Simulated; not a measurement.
Results of a calculation; reference values are marked as such.
Effect of the nuclear size on the lawrencium ion Lr2+, [Rn] 5f14 7s1. Code: a radial shooting solver on a logarithmic mesh with Libxc functionals. Model: Dirac Kohn-Sham, relativistic LDA (MacDonald-Vosko exchange, VWN5 correlation), spin-unpolarised, spherical densities, finite nucleus; Fermi nuclear charge, rms radius 5.95 fm. The rms radius is varied about that value; shifts are against it.

| rms radius (fm) | total energy shift (eV) | density at nucleus (e/bohr^3) | 1s1/2 shift (meV) | 2s1/2 shift (meV) | 5p1/2 shift (meV) | 6s1/2 shift (meV) | 6p1/2 shift (meV) | 7s1/2 shift (meV) | 7p1/2 (empty) shift (meV) |
|---|---|---|---|---|---|---|---|---|---|
| 5.3459 | -202 | 1.669e+07 | -74800 | -14300 | -29.1 | -53.1 | -2.89 | -6.11 | 0.490 |
| 5.3578 | -198 | 1.666e+07 | -73300 | -14000 | -28.6 | -52.0 | -2.83 | -5.99 | 0.481 |
| 5.9465 | 0 | 1.542e+07 | 0.000 | 0.000 | 0.000 | 0.000 | 0.000 | 0.000 | 0.000 |
| 6.2319 | 98.1 | 1.489e+07 | 36300 | 6910 | 14.2 | 25.7 | 1.41 | 2.96 | -0.236 |
| 6.8206 | 304 | 1.392e+07 | 112000 | 21400 | 44.1 | 79.6 | 4.39 | 9.17 | -0.730 |

Slopes of the eigenvalues against <r^2> in GHz/fm^2, as finite differences over the two radii next to the reference (eigenvalue slopes, not the field-shift constants of lines): 1s1/2 2620000, 2s1/2 499000, 5p1/2 1020, 6s1/2 1860, 6p1/2 101, 7s1/2 214, 7p1/2 (empty) -17.1.

Time and hardware: 5 timed runs behind this needed 0.16 to 0.17 s of wall time each (median 0.17 s), on one thread (processor not recorded).
